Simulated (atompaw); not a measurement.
Pseudopotential generation for mercury: PAW (atompaw), LDA (PW92), scalar-relativistic.

atompaw 4.2.0.5 input, output lines left out:

```
Hg 80
LDA-PW scalarrelativistic loggrid 2001 logderivrange -13 5 451
6 6 5 4 0 0
6 0 0
6 1 0
5 2 9
0 0 0
c
c
c
c
v
v
c
c
c
v
v
c
c
v
v
3
1.85 1.80 1.75 1.10
n
n
y
-1.1
n
y
-7.3
n
custom rrkj vanderbiltortho sinc
bessel
1.15
1.35
1.85
0.50
1.85
1.85
0.55
0.55
```

All-electron outer shells of the reference configuration (LDA (PW92), scalar-relativistic, ld1.x):

```csv
shell,level (eV),outermost node (bohr),outermost maximum (bohr)
4p,-610.73,0.22,0.39
4d,-383.26,0.20,0.40
5s,-152.87,0.47,0.82
4f,-130.89,–,0.37
5p,-100.85,0.51,0.92
5d,-42.77,0.55,1.15
6s,-34.59,1.07,2.00
6p,-24.30,1.24,2.41
```

Q: Is the overlap operator S = 1 + Σ q|β⟩⟨β| positive definite (Bessel basis up to 400 Ry)?

A: Yes: its lowest eigenvalue is 0.19 (s channel).

A Bessel basis up to 400 Ry misses an occupied level by 0.05 Ry, so cutoffs and ghosts were not judged.

The atompaw run behind this took 62 s on one thread (processor not recorded).
